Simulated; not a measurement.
`[CH3][Sn]([CH3])([CH3])[Br]` + HCl → `[CH3][Sn]([CH3])([CH3])[Cl]` + HBr at 700 K and 1 bar (ligand exchange at the Sn–Br bond).

Isolated molecules relaxed with PBE0-D4/def2-TZVP; ΔE leaves out vibrations. CCSD(T)/CBS is the MP2 limit (def2-TZVPP, def2-QZVPP) plus CCSD(T) − MP2 in def2-TZVPP, frozen cores. This one scheme is used for every species. def2 core potentials past Kr. For Br, Sn outer-core shells are correlated without core-valence functions, which leaves a few kJ/mol of doubt a bond. Scalar relativity is left out up to krypton.

| species | CCSD(T)/CBS energy (Eh) | H − E (kJ/mol) | S (J/(mol·K)) |
| --- | --- | --- | --- |
| `[CH3][Sn]([CH3])([CH3])[Br]` | -2906.99709 | 389.4 | 577.6 |
| HCl | -460.38127 | 38.4 | 211.8 |
| `[CH3][Sn]([CH3])([CH3])[Cl]` | -793.45280 | 389.5 | 566.9 |
| HBr | -2573.91920 | 36.5 | 223.7 |

H − E and S are ideal-gas, rigid-rotor, harmonic terms from PBE0-D4/def2-TZVP. 1 Eh = 2625.50 kJ/mol, R = 8.31446 J/(mol·K).

Question: By hand: ΔE, ΔH, ΔS and ΔG.

Answer: ΔE = (-793.45280) + (-2573.91920) − (-2906.99709) − (-460.38127) = 0.00636 Eh = 16.7 kJ/mol. Δ(H − E) = 389.5 + 36.5 − 389.4 − 38.4 = -1.8, so ΔH = 14.9 kJ/mol. ΔS = 566.9 + 223.7 − 577.6 − 211.8 = 1.2 J/(mol·K). ΔG = 14.9 − 700 × (1.2)/1000 = 14.1 kJ/mol.

Question: By hand: the equilibrium constant, and the temperature at which ΔG would vanish if ΔH and ΔS stayed fixed.

Answer: log₁₀ K = −ΔG/(RT ln 10) = -1.1. ΔG = 0 at ΔH/ΔS = 12417 K, far beyond where these terms or the molecules hold.

The number of gas molecules stays the same, so ΔS is small and ΔH decides. A doubt of 5 kJ/mol in ΔE shifts log₁₀ K by 0.4 here. These are equilibria of isolated gas molecules and say nothing of rates. Largest T1 diagnostic: 0.010 (customary marks: 0.02 for closed shells, 0.045 for open ones).

Wall times of runs on species here (2 to 14 atoms): PBE0-D4/def2-TZVPP single point (4 runs), 0.2 to 14 s each on 2 threads, plus one NVIDIA H100 GPU for 2 of the runs; PBE0-D4/def2-TZVP vibrational analysis (4 runs), 1.5 s to 3 min each on 2 threads, plus one NVIDIA H100 GPU for 2 of the runs. The processor was AMD EPYC 7R13 (where recorded). Some hosts and some GPUs were shared, so the times are rough. The program was a development build.
